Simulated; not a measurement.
C2H8FGaS (SMILES S.[CH3][Ga]([CH3])[F]), singlet, geometry from GFN2-xTB (such geometries of metal compounds can be far from the true shape), atoms displaced at random by about 0.08 Å a coordinate; HF/STO-3G, gradient run with an electronic-structure code.

Here is a job for the program.
Input:
```yaml
crystal:
  periodic: [false, false, false]
  atoms:
    - {symbol: Ga, position_ang: [0.29840898, 0.44491774, 0.46665778]}
    - {symbol: F, position_ang: [1.60623816, -0.35628590, -0.56756745]}
    - {symbol: C, position_ang: [0.16860124, -0.75417168, 1.89089461]}
    - {symbol: H, position_ang: [-1.01755763, -0.81334950, 2.47200381]}
    - {symbol: H, position_ang: [0.39713738, -0.11276901, 2.99198237]}
    - {symbol: H, position_ang: [0.73414403, -1.64379625, 2.08833462]}
    - {symbol: C, position_ang: [-0.24219671, 2.10661745, -0.30939500]}
    - {symbol: H, position_ang: [-1.21644855, 2.23523172, -0.39659906]}
    - {symbol: H, position_ang: [0.32444747, 2.33031301, -1.43055987]}
    - {symbol: H, position_ang: [0.03319259, 2.98544625, 0.31393353]}
    - {symbol: S, position_ang: [-1.19758552, -1.21044971, -1.17761521]}
    - {symbol: H, position_ang: [-0.63687292, -0.61670570, -2.14674357]}
    - {symbol: H, position_ang: [-0.41150160, -2.24002121, -0.98343137]}
basis:
  gaussian:
    orbitals: STO-3G
hamiltonian:
  xc: hf
output: {forces: true}
```

The log (banner, timings and long lists left out):

```
Functional definition: HF
603 factors; integrals over basis functions are off by at most 6.3e-5 eV
mean field evaluation 1: about -67248.6383 eV, gradient 2.2e1 eV
mean field evaluation 2: about -67248.7674 eV, gradient 2.2e1 eV
mean field evaluation 4: about -67251.7181 eV, gradient 2.2e0 eV
mean field evaluation 8: about -67251.7529 eV, gradient 1.2e-3 eV
mean field -67251.75286797 eV, -2471.4563330225 hartree, gradient 1.5e-5 eV, S^2 0.000000; 0 other end points of the search recorded, 0 dependent functions left out
the calculation of the forces begins
reference -67251.75286797 eV, -2471.4563330225 hartree; 38, 38 occupied and 12, 12 virtual orbitals, 603 factors
Total energy: -67251.75286797 eV, -2471.4563330225 hartree
Atom 0 at     0.298409     0.444918     0.466658 Å, force     0.748739    -2.192037    -1.418152 eV/Å
Atom 1 at     1.606238    -0.356286    -0.567567 Å, force    -1.848043     1.745016     1.582840 eV/Å
Atom 2 at     0.168601    -0.754172     1.890895 Å, force    -5.183493     5.914601     8.760710 eV/Å
Atom 3 at    -1.017558    -0.813349     2.472004 Å, force     4.769924    -1.096467    -4.099407 eV/Å
Atom 4 at     0.397137    -0.112769     2.991982 Å, force     0.634741    -2.056841    -5.013343 eV/Å
Atom 5 at     0.734144    -1.643796     2.088335 Å, force    -0.137976    -0.804681    -0.793811 eV/Å
Atom 6 at    -0.242197     2.106617    -0.309395 Å, force     9.111218     0.108086    -2.398835 eV/Å
Atom 7 at    -1.216449     2.235232    -0.396599 Å, force    -5.740519     0.156445    -1.147589 eV/Å
Atom 8 at     0.324447     2.330313    -1.430560 Å, force    -2.800046    -1.117344     4.953481 eV/Å
Atom 9 at     0.033193     2.985446     0.313934 Å, force     0.264396    -1.132521    -0.561801 eV/Å
Atom 10 at    -1.197586    -1.210450    -1.177615 Å, force    -2.578196     0.384172     3.107804 eV/Å
Atom 11 at    -0.636873    -0.616706    -2.146744 Å, force     1.780866     0.468700    -2.377740 eV/Å
Atom 12 at    -0.411502    -2.240021    -0.983431 Å, force     0.978389    -0.377129    -0.594156 eV/Å
Dipole moment:    -0.309949    -0.153174    -0.218637 e Å
```
